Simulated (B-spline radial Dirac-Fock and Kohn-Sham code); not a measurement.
# Atomic dubnium: differential elastic cross section for electrons at 121 eV

Level of theory: relativistic (Dirac) partial waves in the static field of the Dirac-Fock atom with Furness-McCarthy exchange, without polarisation or absorption potentials; an atomic code on a B-spline grid. Below a few hundred eV the neglected polarisation potential matters, most of all at small angles.

Input of the calculation (task.json; shells as n, l, electrons):

```json
{"items": [{
  "Z": 105,
  "q": 0,
  "cfg": [[1, 0, 2], [2, 0, 2], [2, 1, 6], [3, 0, 2], [3, 1, 6], [3, 2, 10], [4, 0, 2], [4, 1, 6], [4, 2, 10], [4, 3, 14], [5, 0, 2], [5, 1, 6], [5, 2, 10], [5, 3, 14], [6, 0, 2], [6, 1, 6], [6, 2, 3], [7, 0, 2]],
  "A": 268,
  "rrms": 5.9599,
  "do": "elastic",
  "energies": [[121.0, 0]],
  "theta": [0, 10, 20, 30, 40, 50, 60, 70, 80, 90, 100, 110, 120, 130, 140, 150, 160, 170, 180]
}]}
```

Command: `python xray2_run.py task.json out`

```
θ (°)  dσ/dΩ (a₀²/sr)  Sherman function
    0             137             0.000
   10            77.5             0.014
   20            17.9             0.044
   30            1.41             0.060
   40           0.495            -0.369
   50            1.50            -0.068
   60           0.853             0.019
   70          0.0703             0.343
   80           0.326            -0.150
   90           0.646            -0.186
  100           0.331            -0.415
  110           0.284            -0.301
  120            1.06             0.012
  130            1.48             0.063
  140           0.633             0.139
  150          0.0575            -0.118
  160            1.98            -0.052
  170            5.68            -0.018
  180            7.61             0.000
```

The total elastic cross section is 33.5 a₀², the first transport cross section 11.8 a₀² and the second, weighted with (3/2) sin²θ, 9.62 a₀². The mean deflection is ⟨1 − cos θ⟩ = 0.351, and 17 % of the collisions scatter beyond 90°.

On this grid of angles the cross section has minima near 40°, 70°, 110°, 150°, from interference among the few low partial waves with large phase shifts.
